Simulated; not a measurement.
Computed with an electronic-structure code on PBE0-D4/def2-TZVP structures; ΔE is electronic, products minus reactants. CCSD(T)/CBS adds triple-zeta CCSD(T) − MP2 to the extrapolated MP2 energy (def2 sets, frozen cores). DFT in def2-TZVPP. B3LYP here is the variant with VWN-RPA as its local correlation; programs differ in this. Each species was taken in one conformer, which may not be the lowest.

`O[SiH2]C[SiH](O)F` + `CO[SiH](C)O` → `C[Si@H](O)O[Si@@H](O)F` + `CC[SiH2]O`  (redistribution)

```csv
level,ΔE (kJ/mol),difference from CCSD(T)/CBS
PBE-D4,-143.8,16.9
r2SCAN-D4,-155.4,5.3
PBE0-D4,-150.6,10.1
B3LYP-D4,-154.8,5.9
ωB97X-V,-153.5,7.2
ωB97M-V,-155.4,5.3
B2PLYP,-159.0,1.7
PBE,-144.0,16.7
r2SCAN,-155.3,5.4
PBE0,-150.6,10.1
B3LYP,-155.3,5.4
HF/def2-TZVPP,-170.2,-9.5
MP2/def2-TZVPP,-163.1,-2.4
SCS-MP2/def2-TZVPP,-162.7,-2.0
CCSD/def2-TZVPP,-161.3,-0.6
CCSD(T)/def2-TZVPP,-159.0,1.7
HF/def2-QZVPP,-172.0,-11.3
MP2/def2-QZVPP,-164.7,-4.0
SCS-MP2/def2-QZVPP,-164.5,-3.8
HF/CBS(def2),-172.2,-11.5
MP2/CBS(def2),-164.9,-4.2
CCSD/CBS(def2),-163.1,-2.4
CCSD(T)/CBS,-160.7,0
```

Largest T1 diagnostic among the species: 0.012.

From PBE to PBE0 (25 % exact exchange), in def2-TZVPP and without D4, ΔE moves by −6.7 kJ/mol. In def2-TZVPP, CCSD(T) changes the Hartree–Fock value by +11.2 kJ/mol (the triples alone add +2.3 kJ/mol) and MP2 changes it by +7.1 kJ/mol.

CCSD(T)/CBS has its own doubt, a few kJ/mol and more with outer-core shells, so smaller differences from it don't rank the levels.

Wall times of runs on species here (12 atoms): B97M-V/def2-TZVPP single point, 3.5 s; PBE0-D4/def2-TZVP vibrational analysis, 65 s. They ran on 4 threads of Intel Xeon Platinum 8581C. The hosts were shared, so the times are rough. The program was a development build.
